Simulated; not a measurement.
Q: Name a neutral molecule of C, S and H with HOMO–LUMO gap (PBE/def2-TZVPP) between 4.75 and 5.05 eV and LUMO energy (PBE/def2-TZVPP) between -0.25 and 0.05 eV (PBE0-D4/def2-TZVP geometry).

A: `CC(C)CCSCCC(C)C` (4.92 eV, -0.03 eV); `C1CCSC1` (4.91 eV, 0.04 eV); `CC1CCCS1` (4.81 eV, -0.07 eV); `CCCCSCCCC` (4.94 eV, 0.03 eV); `CCCCCSCCCCC` (4.98 eV, 0.04 eV). Other molecules can fit too; these were computed, each in one conformer that needn't be the lowest.

Wall-clock times of runs on species here: PBE0-D4/def2-TZVP vibrational analysis (2 runs), 3 to 3.5 min each. They ran on 2 to 4 threads of AMD EPYC 7R13 or Arm Neoverse V2, plus one NVIDIA H100 GPU for one of the runs. Shared hosts and GPUs; development build.
